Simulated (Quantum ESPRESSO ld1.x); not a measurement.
Ra4+, 84 electrons, occupied as [Hg] 6p4. All-electron calculation, non-relativistic Kohn-Sham, PBE, spin-unpolarised, spherical densities, point nucleus; relativity is left out, which matters for an element this heavy. Program: ld1.x of Quantum ESPRESSO 7.5. Some entries of the table are withheld. Estimate them.

| orbital | occ. | eigenvalue (hartree) | r(max) (bohr) |
|---|---|---|---|
| 1s | 2 | -3366.18 | (1) |
| 2s | 2 | -578.714 | 0.062 |
| 2p | 6 | -558.971 | 0.048 |
| 3s | 2 | -144.024 | 0.167 |
| 3p | 6 | -134.473 | (2) |
| 3d | 10 | -116.638 | 0.123 |
| 4s | 2 | -35.9002 | 0.369 |
| 4p | 6 | (3) | 0.366 |
| 4d | 10 | -23.5413 | 0.354 |
| 4f | 14 | -12.4958 | 0.304 |
| 5s | 2 | (4) | 0.770 |
| 5p | 6 | -6.86045 | (5) |
| 5d | 10 | (6) | 0.875 |
| 6s | 2 | -2.25246 | 1.67 |
| 6p | 4 | -1.80005 | 1.83 |

Answer. 
(1) 1s r(max) (bohr): 0.011
(2) 3p r(max) (bohr): 0.157
(3) 4p eigenvalue (hartree): -31.5755
(4) 5s eigenvalue (hartree): -8.45810
(5) 5p r(max) (bohr): 0.801
(6) 5d eigenvalue (hartree): -4.12166

The calculation behind this took 0.71 s of wall time on one thread (processor not recorded).
